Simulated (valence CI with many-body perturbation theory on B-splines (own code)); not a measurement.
## Valence orbitals of Og³⁺

Calculated by configuration interaction combined with many-body perturbation theory (CI+MBPT): five valence electrons over a frozen Dirac-Fock core [Rn] 5f14 6d10, a basis of 9 s, 9 p, 8 d, 6 f, 3 g, 1 h functions for each j, with the one-electron correlation potential Σ1 (screened to all orders), the two-electron term Σ2, the three-electron term Σ3, Breit, model QED; selected single and double excitations, second order for the rest, scaled by the run's own slope (own B-spline code, finite nucleus).

No measured levels were compared; by estimate levels hold to about 250 cm⁻¹ or 0.2 % of their energy and the worst to 1 %, as in measured heavy ions of charge 2 to 7. Core correlation moves these levels by up to 8600 cm⁻¹, and in measured spectra 5 to 20 % of such shifts remained as error; rates that hang on mixing are uncertain with them. The list stops below the first excitations out of the core. The start configuration was taken from a lighter ion of the sequence.

These are the spectroscopic orbitals of the CI (the correlating ones are not listed), shaped by the core and the other valence electrons. h is the expectation value of the core's Dirac-Fock operator, without the valence repulsion; Σ1 is computed up to l = 3 at one energy for each symmetry, that of its lowest orbital but kept below the first core excitation, so for empty shells it is not the orbital's own correlation shift; Breit and QED include the response of the core.

| Orbital | h (hartree) | Σ1 (cm⁻¹) | Breit (cm⁻¹) | QED (cm⁻¹) | ⟨r⟩ (bohr) |
| --- | --- | --- | --- | --- | --- |
| 7s1/2 | -3.8509 | -17626 | 953 | 1006 | 1.791 |
| 8s1/2 | -1.9201 | -3349 | 235 | 225 | 3.796 |
| 9s1/2 | -1.1489 | -1142 | 85.9 | 83.2 | 6.660 |
| 10s1/2 | -0.77132 | -559 | 43.8 | 42.2 | 10.21 |
| 7p1/2 | -3.2667 | -15273 | 1390 | 191 | 2.002 |
| 8p1/2 | -1.6704 | -2595 | 300 | 38.3 | 4.349 |
| 9p1/2 | -1.0319 | -1013 | 123 | 16.2 | 7.406 |
| 10p1/2 | -0.7053 | -520 | 65.8 | 8.6 | 11.17 |
| 7p3/2 | -2.6445 | -9145 | 228 | 120 | 2.557 |
| 8p3/2 | -1.4464 | -2062 | 68.2 | 34.4 | 5.097 |
| 9p3/2 | -0.9225 | -866 | 43.3 | 15.7 | 8.354 |
| 10p3/2 | -0.64391 | -463 | 24.2 | 8.7 | 12.29 |
| 7d3/2 | -1.9332 | -3449 | 72.7 | -14.4 | 3.485 |
| 8d3/2 | -1.1306 | -1111 | 29.5 | -5.7 | 6.533 |
| 9d3/2 | -0.75617 | -546 | 15.9 | -3.0 | 10.24 |
| 7d5/2 | -1.8708 | -2942 | 21.9 | -5.2 | 3.623 |
| 8d5/2 | -1.1019 | -975 | 9.3 | -2.0 | 6.714 |
| 9d5/2 | -0.74063 | -488 | 5.8 | -1.1 | 10.46 |
| 6f5/2 | -2.029 | -6228 | -95.0 | -28.2 | 2.904 |
| 7f5/2 | -1.1602 | -1778 | -33.3 | -11.7 | 6.223 |
| 6f7/2 | -2.0133 | -5469 | -124 | -21.8 | 2.945 |
| 7f7/2 | -1.1527 | -1560 | -46.3 | -9.0 | 6.272 |
| 5g7/2 | -0.98092 |  | -1.0 | 0.0 | 6.712 |
| 5g9/2 | -0.98223 |  | -1.0 | 0.0 | 6.701 |

Among the shells of the start configuration 7s2 7p3, Σ1 is largest in size for 7s1/2, where it is 2.1 % of h.

Lowest root of each symmetry, sizes in configuration state functions:

```json
{"J": "1/2", "Parity": "even", "Roots": "2", "Reference": "27", "Variational": "15135", "Second order": "1110428", "Change by selected CI (cm⁻¹)": "-9464", "Change by second order (cm⁻¹)": "-68"}
{"J": "3/2", "Parity": "even", "Roots": "2", "Reference": "38", "Variational": "21476", "Second order": "2649988", "Change by selected CI (cm⁻¹)": "-9797", "Change by second order (cm⁻¹)": "-99"}
{"J": "5/2", "Parity": "even", "Roots": "2", "Reference": "37", "Variational": "27397", "Second order": "4172164", "Change by selected CI (cm⁻¹)": "-10091", "Change by second order (cm⁻¹)": "-113"}
{"J": "1/2", "Parity": "odd", "Roots": "3", "Reference": "23", "Variational": "23474", "Second order": "1821487", "Change by selected CI (cm⁻¹)": "-12916", "Change by second order (cm⁻¹)": "-116"}
{"J": "3/2", "Parity": "odd", "Roots": "4", "Reference": "37", "Variational": "33846", "Second order": "4084443", "Change by selected CI (cm⁻¹)": "-9449", "Change by second order (cm⁻¹)": "-75"}
{"J": "5/2", "Parity": "odd", "Roots": "3", "Reference": "32", "Variational": "36624", "Second order": "5076372", "Change by selected CI (cm⁻¹)": "-10618", "Change by second order (cm⁻¹)": "-137"}
{"J": "7/2", "Parity": "odd", "Roots": "2", "Reference": "22", "Variational": "25813", "Second order": "5047585", "Change by selected CI (cm⁻¹)": "-10558", "Change by second order (cm⁻¹)": "-128"}
```

The run behind this took 3.8 min of wall time on one thread of Intel Xeon at 2.3 GHz. The host was shared with other jobs.
